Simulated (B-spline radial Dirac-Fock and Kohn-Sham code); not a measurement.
**Magnetic form factor of the 4f shell of Cf⁵¹⁺**

System: the Cf⁵¹⁺ ion, configuration 1s2 2s2 2p6 3s2 3p6 3d10 4s2 4p6 4d10 4f1.

Level of theory: configuration-average Dirac-Fock orbitals; an atomic code on a B-spline grid. ⟨j_K⟩ is the integral of the 4f radial density with the spherical Bessel function j_K(4πsr), s = sin θ/λ.

Hund's rules give S = 1/2, L = 3, J = 5/2 for 4f1, so g = 0.857, and the dipole approximation is F = ⟨j0⟩ + C₂⟨j2⟩ with C₂ = (2 − g)/g = 1.333.

```tsv
s (Å⁻¹)	⟨j0⟩	⟨j2⟩	⟨j4⟩	⟨j6⟩	F (dipole)
0	1.0000	0.0000	0.0000	0.0000	1.0000
0.05	0.9985	0.0006	0.0000	0.0000	0.9993
0.1	0.9940	0.0024	0.0000	0.0000	0.9972
0.15	0.9865	0.0054	0.0000	0.0000	0.9937
0.2	0.9761	0.0095	0.0000	0.0000	0.9888
0.25	0.9628	0.0148	0.0001	0.0000	0.9825
0.3	0.9469	0.0210	0.0002	0.0000	0.9749
0.35	0.9283	0.0282	0.0003	0.0000	0.9660
0.4	0.9074	0.0363	0.0005	0.0000	0.9558
0.45	0.8842	0.0452	0.0008	0.0000	0.9444
0.5	0.8589	0.0547	0.0012	0.0000	0.9319
0.6	0.8028	0.0754	0.0025	0.0001	0.9034
0.7	0.7409	0.0975	0.0044	0.0001	0.8709
0.8	0.6749	0.1201	0.0071	0.0003	0.8350
0.9	0.6065	0.1422	0.0107	0.0005	0.7961
1	0.5374	0.1630	0.0152	0.0009	0.7548
1.1	0.4692	0.1819	0.0207	0.0014	0.7118
1.2	0.4031	0.1984	0.0270	0.0022	0.6676
1.4	0.2817	0.2222	0.0420	0.0047	0.5779
1.6	0.1793	0.2330	0.0588	0.0086	0.4900
```

Radial moments of the shell: ⟨r²⟩ = 0.08216, ⟨r⁴⟩ = 0.01055, ⟨r⁶⟩ = 0.001956 in powers of bohr.

Values without a named source are computed, but for edge energies of neutral atoms, which are taken from tables.
